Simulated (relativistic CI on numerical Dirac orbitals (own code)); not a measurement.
**Level scheme of Bk³⁵⁺**

Calculated at this level of theory: Dirac-Coulomb-Breit CI, orbitals from a KLI potential per configuration, QED by a radiative potential, unscaled Slater integrals (own radial code, finite nucleus).

CI space (outside the closed core [Kr] 4d10): 4f14.5s2, 4f14.5s.5p, 4f14.5s.5d, 4f14.5s.5f, 4f13.5s2.5p, 4f14.5p.5d, 4f14.5s.5g, 4f13.5s2.5d, 4f14.5p2, 4f13.5p3, 4f13.5p2.5d, 4f14.5d2, 4f13.5p.5d2, 4f13.5d3, 4f14.5f2, 4f13.5p.5f2, 4f13.5d.5f2. Double excitations out of closed p, d and f shells are left out; levels of such configurations are missing from the list, as are those of other unlisted configurations, and high levels can miss mixing partners.

```tsv
No.	Configuration	Term	J	E (eV)	%	Landé g
1	4f14.5s2	1S	0	0.000	100	
2	4f14.5s.5p	3P°	0	69.854	100	
3	4f14.5s.5p	3P°	1	75.572	74	1.363
4	4f14.5p2	3P	0	158.882	69	
5	4f14.5s.5p	3P°	2	174.238	100	1.497
6	4f14.5s.5p	1P°	1	186.065	73	1.130
7	4f14.5p2	3P	1	257.841	100	1.498
8	4f14.5p2	1D	2	259.035	64	1.162
9	4f13.5s2.5p	3D	3	277.549	57	1.204
10	4f13.5s2.5p	3G	4	278.103	43	1.075
11	4f13.5s2.5p	3G	3	293.343	75	0.815
12	4f13.5s2.5p	3F	2	294.686	42	0.893
13	4f14.5s.5d	3D	1	300.981	100	0.496
14	4f14.5s.5d	3D	2	303.851	77	1.129
15	4f14.5s.5d	3D	3	320.119	100	1.331
16	4f14.5s.5d	1D	2	325.385	72	1.061
17	4f14.5p2	3P	2	364.586	60	1.300
18	4f14.5p2	1S	0	369.637	69	
19	4f14.5p.5d	3F°	2	375.046	76	0.756
20	4f13.5s2.5p	3G	5	381.713	100	1.195
21	4f13.5s2.5p	1D	2	382.335	53	1.061
22	4f13.5s2.5p	1F	3	383.682	43	1.134
23	4f13.5s2.5p	3F	4	385.154	72	1.176
24	4f14.5p.5d	3D°	1	386.996	53	0.823
25	4f13.5s2.5p	3D	1	396.153	100	0.490
26	4f13.5s2.5p	3G	4	398.278	53	1.033
27	4f13.5s2.5p	3F	2	399.553	55	0.862
28	4f14.5p.5d	3P°	2	400.604	48	1.281
29	4f13.5s2.5p	3F	3	400.705	49	0.991
30	4f14.5p.5d	3F°	3	400.722	53	1.110
31	4f14.5s.5f	3F°	3	468.153	48	1.044
32	4f14.5s.5f	3F°	2	470.034	97	0.675
33	4f14.5s.5f	3F°	4	473.895	96	1.248
34	4f14.5s.5f	3F°	3	475.917	51	1.045
35	4f14.5p.5d	3D°	2	483.995	48	1.018
36	4f14.5p.5d	3P°	0	485.832	100	
37	4f14.5p.5d	3P°	1	486.959	62	1.135
38	4f14.5p.5d	3F°	3	490.573	36	1.137
39	4f14.5p.5d	3F°	4	498.369	96	1.247
40	4f14.5p.5d	3P°	2	502.368	48	1.254
41	4f13.5s2.5d	3P°	2	507.039	65	1.354
42	4f13.5s2.5d	3H°	5	508.721	50	1.030
43	4f13.5s2.5d	3F°	3	510.388	42	1.149
44	4f13.5s2.5d	3G°	4	511.260	45	1.069
45	4f14.5p.5d	1F°	3	513.018	48	1.149
46	4f14.5p.5d	1P°	1	513.307	68	1.034
47	4f13.5s2.5d	3H°	4	524.234	85	0.832
48	4f13.5s2.5d	3P°	1	524.450	53	1.036
49	4f13.5s2.5d	3F°	2	525.565	59	0.850
50	4f13.5s2.5d	3H°	6	527.240	100	1.162
51	4f13.5s2.5d	3G°	3	527.541	71	0.845
52	4f13.5s2.5d	1D°	2	527.930	64	1.107
53	4f13.5s2.5d	3F°	4	530.125	61	1.150
54	4f13.5s2.5d	1F°	3	530.202	51	1.141
55	4f13.5s2.5d	3G°	5	530.631	82	1.161
56	4f13.5s2.5d	1P°	1	531.572	89	1.037
57	4f13.5s2.5d	3P°	0	540.577	100	
58	4f13.5s2.5d	3D°	1	543.126	55	0.904
59	4f13.5s2.5d	3H°	5	543.798	49	1.028
60	4f13.5s2.5d	3D°	2	544.710	50	0.998
61	4f13.5p3(2P°)	3G	5	545.003	52	1.202
62	4f13.5p3(2P°)	3D	2	545.636	32	1.052
63	4f13.5s2.5d	3F°	3	545.991	49	1.010
64	4f13.5s2.5d	3G°	4	546.432	53	1.028
65	4f13.5p3(4S°)	3F	3	546.831	35	1.135
66	4f13.5p3(2P°)	3F	4	548.350	50	1.182
67	4f13.5p3(2P°)	3D	1	560.021	60	0.472
68	4f13.5p3(2P°)	3G	4	562.144	26	1.040
69	4f13.5p3(2P°)	3F	2	563.272	48	0.863
70	4f13.5p3(2P°)	3F	3	564.464	34	0.996
```

Energies count from the lowest computed level; ° marks odd parity. Percentages are summed over parent terms; the parents shown are those of the largest component, closed shells are left out there.

The mean weight of the leading LS term, summed over parents, in these 70 levels is 65 %, and that of the leading jj configuration (from the same eigenvectors) 97 %, so jj coupling describes them better and the LS labels are nominal.

At this charge energies of transitions that change n are usually good to better than 1 %, and those within a shell (Δn = 0) to a few per cent.

LS names give the leading component of a level, which can be under half, so a name can repeat, a term be missing and a line seem to break the LS rules.

Timing: the run behind this took 3.8 s of wall time on one thread of Intel Xeon Platinum 8488C (Sapphire Rapids). The host was shared, so the time is rough.
